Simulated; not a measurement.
C4H8O2Si (`C#C[SiH](OC)OC`), charge 0, multiplicity 1.

**Question.** Give a relaxed structure at PBE0-D4/def2-TZVP. (Estimate.)

**Answer.** Computed: 
Cartesian coordinates in Å:
```
C -0.046 2.365 -1.343
C 0.029 1.185 -1.102
Si 0.129 -0.611 -0.745
O -0.939 -0.950 0.440
C -2.270 -0.493 0.514
O 1.616 -1.021 -0.244
C 2.264 -0.452 0.875
H -0.108 3.407 -1.561
H -0.127 -1.382 -1.978
H -2.653 -0.722 1.510
H -2.903 -0.995 -0.225
H -2.331 0.589 0.353
H 1.751 -0.719 1.803
H 3.282 -0.841 0.909
H 2.307 0.640 0.795
```
This is one stationary point; other conformers may exist.

Wall-clock time of a run on this molecule (15 atoms): PBE0-D4/def2-TZVP relaxation, 25 s. It ran on one NVIDIA H100 GPU, with 2 threads of AMD EPYC 7R13. The host and GPU were shared, and the program was a development build.
